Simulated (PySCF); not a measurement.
A series of substituents X on one scaffold: SiH2(OH)-X. All species are isolated molecules in the gas phase. One relaxed conformer stands for each flexible species; it need not be the lowest. Strings in code marks are SMILES. In the def2 sets, heavy atoms carry core potentials. All members: neutral, multiplicity 1. Level: B3LYP-D3(BJ)/def2-TZVP // PBE0-D4/def2-TZVP (PySCF). B3LYP has the VWN-RPA correlation part, as in Gaussian. Delta-SCF ions had no search for a lower state.  The removal energy is E(N − 1 electrons) − E(N electrons) at the parent's geometry; ε(HOMO) is measured against the vacuum level.

```tsv
species	−ε(HOMO) (eV)	vertical ionisation energy (Delta-SCF) (eV)
`O[SiH2]C=S` (H–O–Si–C torsion 0°, O–Si–C–S torsion 0°)	6.67	9.11
`CC(=O)[SiH2]O` (O–C–Si–O torsion 0°, C–Si–O–H torsion 0°)	7.00	9.39
`O[SiH2][SeH]` (H–O–Si–Se torsion 47°, O–Si–Se–H torsion -98°)	7.02	9.57
`NC(=O)[SiH2]O`	7.21	9.64
`OC[SiH2]O`	7.32	9.81
`O[SiH2][GeH3]` (H–O–Si–Ge torsion 60°)	7.61	9.86
`O[SiH2]Br` (H–O–Si–Br torsion 58°)	8.16	withheld
`O[SiH2]C(F)F` (H–O–Si–C torsion 51°, O–Si–C–F torsion -53°)	8.29	10.77
```

Question: Fit vertical ionisation energy (Delta-SCF) = a + b·x to the 7 complete rows by least squares, with x = −ε(HOMO) in eV. Give a, b and the rms residual, and predict the withheld value.

Answer: Means of the 7 rows: x̄ = 7.3029, ȳ = 9.7357 eV. Σ(x − x̄)² = 1.6499 and Σ(x − x̄)(y − ȳ) = 1.6169, so b = 0.980 and a = ȳ − b·x̄ = 2.579 eV. The rms residual is 0.088 eV. At x = 8.16 the line gives 10.58 eV. The run for `O[SiH2]Br` (H–O–Si–Br torsion 58°) gave 10.71 eV, so the line is off by 0.13 eV, within twice the rms residual.

Codes: PySCF.
